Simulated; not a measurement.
Species: Zr V. Configuration: [Ar] 3d10 4s1.75 4p6 5p0.25 (fractional occupations, a model configuration). All-electron calculation, Dirac Kohn-Sham, BLYP, spin-unpolarised, spherical densities, finite nucleus; open shells fill j = l - 1/2 first; Fermi nuclear charge, rms radius 4.2694 fm. Program: a radial shooting solver on a logarithmic mesh with Libxc functionals.

Unscreened Slater integrals over Kohn-Sham orbitals (eV). Large and small components are both included. Empty in this configuration: 5p3/2.

integral           value
F0(5p1/2,5p1/2)   8.1064
F0(5p1/2,4p3/2)   10.099
G2(5p1/2,4p3/2)  0.86695
F0(5p1/2,4p1/2)   10.128
G0(5p1/2,4p1/2)  0.65592
F0(5p1/2,4s1/2)   10.251
G1(5p1/2,4s1/2)  0.93562
F0(5p1/2,5p3/2)   8.0493
G2(5p1/2,5p3/2)   4.3587
F0(4p3/2,4p3/2)   18.587
F2(4p3/2,4p3/2)   9.8334
F0(4p3/2,4p1/2)   18.770
G2(4p3/2,4p1/2)   9.9139
F0(4p3/2,4s1/2)   19.528
G1(4p3/2,4s1/2)   13.229
F0(4p3/2,5p3/2)   9.9813
F2(4p3/2,5p3/2)   2.8733
G0(4p3/2,5p3/2)  0.65019
G2(4p3/2,5p3/2)  0.86327
F0(4p1/2,4p1/2)   18.960
F0(4p1/2,4s1/2)   19.748
G1(4p1/2,4s1/2)   13.479
F0(4p1/2,5p3/2)   10.011
G2(4p1/2,5p3/2)  0.86803
F0(4s1/2,4s1/2)   20.658
F0(4s1/2,5p3/2)   10.131
G1(4s1/2,5p3/2)  0.96798
F0(5p3/2,5p3/2)   7.9940
F2(5p3/2,5p3/2)   4.3334

Timing: the calculation behind this took 0.11 s (wall time) on one thread (processor not recorded).
